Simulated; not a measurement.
Basis sets compared for Cr(CO)6 (CrC₆O₆). The state is a singlet with charge 0. Geometry PBE-D4/def2-SVP. The program on 4 threads of Intel Xeon Platinum 8259CL on a shared host; times are rough, and most runs start from earlier orbitals.

Cartesian coordinates in Å:
```
Cr 0.002 0.001 0.000
C 0.531 1.609 0.848
O 0.853 2.592 1.369
C -0.531 -1.606 -0.847
O -0.858 -2.588 -1.367
C -0.039 0.892 -1.670
O -0.067 1.434 -2.692
C 0.040 -0.893 1.669
O 0.062 -1.439 2.689
C -1.815 0.451 0.284
O -2.927 0.724 0.457
C 1.819 -0.450 -0.284
O 2.929 -0.726 -0.457
```

The restricted singlet is unstable towards broken spin symmetry in Hartree–Fock (as tested in another run); at PBE-D4/def2-SVP, PBE-D4/def2-TZVP, PBE0-D4/def2-SVP, PBE0-D4/def2-TZVP this wasn't settled.

Binding counts from free atoms (Cr septet, C triplet, O triplet) in the same basis, without a counterpoise term.

| level | functions | energy (Eh) | HOMO (eV) | LUMO (eV) | binding per atom (eV) | wall time |
| --- | --- | --- | --- | --- | --- | --- |
| PBE-D4/def2-SVP | 199 | -1723.0522 | -6.37 | -2.33 | 6.30 | 3.5 s |
| PBE0-D4/def2-SVP | 199 | -1722.9616 | -7.48 | -1.44 | 5.80 | 6 s |

Q: Estimate the rows for PBE-D4/def2-TZVP (with forces), PBE0-D4/def2-TZVP.

A: 
| level | functions | energy (Eh) | HOMO (eV) | LUMO (eV) | binding per atom (eV) | wall time |
| --- | --- | --- | --- | --- | --- | --- |
| PBE-D4/def2-TZVP (with forces) | 417 | -1723.9849 | -6.58 | -2.57 | 6.18 | 11 s |
| PBE0-D4/def2-TZVP | 417 | -1723.8935 | -7.60 | -1.62 | 5.70 | 18 s |
